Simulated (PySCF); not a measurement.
Computed with PBE-D3(BJ)/def2-TZVP // B3LYP-D3(BJ)/def2-SVP in PySCF. All species are isolated molecules in the gas phase. One relaxed conformer stands for a flexible species; it need not be the lowest. Excitations are Tamm–Dancoff values on a coarser integration grid. The basis has no diffuse functions, so Rydberg states are missing or too high.

Reference species (SMILES): `C=C(S)c1ccc([SiH3])cc1` (C–C–S–H torsion -11°, S–C–C–C torsion -38°) (neutral, multiplicity 1).

```json
{
 "LUMO": "-2.21 eV",
 "T1 excitation (TDA)": "2.90 eV",
 "HOMO": "-5.46 eV"
}
```

Changed species: `[SiH3]c1cccc(c1)C(=C)S` (C–C–S–H torsion 11°, S–C–C–C torsion 39°).

What does the change do to the LUMO, T1 excitation (TDA) and HOMO?

the LUMO increases by 0.15 eV, to -2.06 eV; the T1 excitation (TDA) goes up by 0.11 eV, to 3.01 eV; the HOMO is nearly the same.
